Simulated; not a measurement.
An input meant for trans-Ru(SiCl3)2(CO)4 (Si₂RuC₄Cl₆O₄) (charge 0, singlet; atoms displaced at random, 0.08 Å in each coordinate).

```yaml
crystal:
  periodic: [true, true, true]
  atoms:
    - {symbol: Ru, position_ang: [0.175823, -0.030908, -0.032514]}
    - {symbol: Si, position_ang: [-0.115338, 0.038897, 2.351971]}
    - {symbol: Cl, position_ang: [0.369677, 1.911785, 3.272341]}
    - {symbol: Cl, position_ang: [-1.851130, -0.655546, 3.198670]}
    - {symbol: Cl, position_ang: [1.452551, -1.380447, 3.256981]}
    - {symbol: Si, position_ang: [-0.099615, -0.077375, -2.420951]}
    - {symbol: Cl, position_ang: [1.732106, 0.486670, -3.176721]}
    - {symbol: Cl, position_ang: [-0.402601, -1.915170, -3.217140]}
    - {symbol: Cl, position_ang: [-1.459380, 1.438573, -3.145632]}
    - {symbol: C, position_ang: [1.815450, 0.061860, 0.095462]}
    - {symbol: O, position_ang: [3.300909, -0.095808, 0.139507]}
    - {symbol: C, position_ang: [-2.008706, 0.097332, -0.090935]}
    - {symbol: O, position_ang: [-3.123706, 0.162199, -0.096055]}
    - {symbol: C, position_ang: [0.095496, 2.056543, -0.116219]}
    - {symbol: O, position_ang: [0.018244, 3.090621, -0.142489]}
    - {symbol: C, position_ang: [0.028692, -1.960337, -0.058275]}
    - {symbol: O, position_ang: [-0.069851, -3.131242, 0.177379]}
basis:
  gaussian: {orbitals: def2-SVPD, fitting: {mean_field: def2-universal-jkfit}}
hamiltonian: {xc: {name: HF}}
scf: {lower_state_search: light}
output: {forces: true}
```

```sh
$ dft run in.yaml --threads 2 --pin off --events-out ev --progress --plain --max-ram 32768MiB --backend cuda --devices 0, --max-vram 18GiB
```

It prints (some lines left out):

```
Error: YAML parse error: error: line 2 column 3: crystal: missing field `lattice` (a structure is typed as `lattice` and `atoms`, a molecule's as `atoms` in Å alone, or read from a run's directory, `checkpoint`)
 --> <input>:2:3
1 | crystal:
2 |   periodic: [true, true, true]
3 |   atoms:
4 |     - {symbol: Ru, position_ang: [0.175823, -0.030908, -0.032514]}
```

In this input the species is marked periodic without a cell. The program refused the input.

Cost: the calculation behind this (17 atoms in its input) lasted 0.06 s of wall time on one NVIDIA H100 GPU, with 2 threads of AMD EPYC 7R13. The host and GPU were shared, so the time is rough. The program was a development build.
